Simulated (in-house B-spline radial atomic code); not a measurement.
Ionisation energies along the 109-electron series, configuration [Rn] 5f14 6d7 7s2, as differences of self-consistent energies. Dirac energy differences include first-order Breit, QED and recoil terms. NIST's values go from ground level to ground level; the uncertainty of those that are theory runs from under 0.1 % in few-electron ions to several per cent in heavy many-electron ones. Computed with an all-electron radial atomic-structure program (B-spline basis): Dirac-Hartree-Fock, average of the configuration, finite nuclei.

For ions that NIST doesn't list, the configuration is carried over from the isoelectronic series.

| ion | configuration after | ionisation energy (eV) | IE/(q+1)² (eV) | Breit and QED recoil part (eV) |
| --- | --- | --- | --- | --- |
| Mt | [Rn] 5f14 6d6 7s2 | 8.93 | 8.9342 | 0.035851 |
| Ds+ | [Rn] 5f14 6d6 7s2 | ? | ? | ? |
| Rg2+ | [Rn] 5f14 6d6 7s2 | 33.27 | 3.6963 | 0.035084 |
| Cn3+ | [Rn] 5f14 6d6 7s2 | 47.65 | 2.9778 | 0.031789 |
| Fl5+ | [Rn] 5f14 6d6 7s2 | ? | ? | ? |
| Mc6+ | [Rn] 5f14 6d6 7s2 | 97.99 | 1.9999 | 0.013521 |
| Lv7+ | [Rn] 5f14 6d6 7s2 | 116.96 | 1.8274 | 0.0049165 |
| Ts8+ | [Rn] 5f14 6d6 7s2 | 136.93 | 1.6905 | -0.0048833 |
| Og9+ | [Rn] 5f14 6d6 7s2 | 157.90 | 1.579 | -0.015887 |

(1) Fill in the row of Ds+.

(2) Fill in the row of Fl5+.

## Answers

(1) ionisation energy (eV): 20.29; IE/(q+1)² (eV): 5.0714; Breit and QED recoil part (eV): 0.036629.

(2) ionisation energy (eV): 80.09; IE/(q+1)² (eV): 2.2247; Breit and QED recoil part (eV): 0.020895.

Time and hardware: 18 timed runs behind this took 1.3 to 2.5 s of wall time each (median 1.9 s), on one thread (processor not recorded).
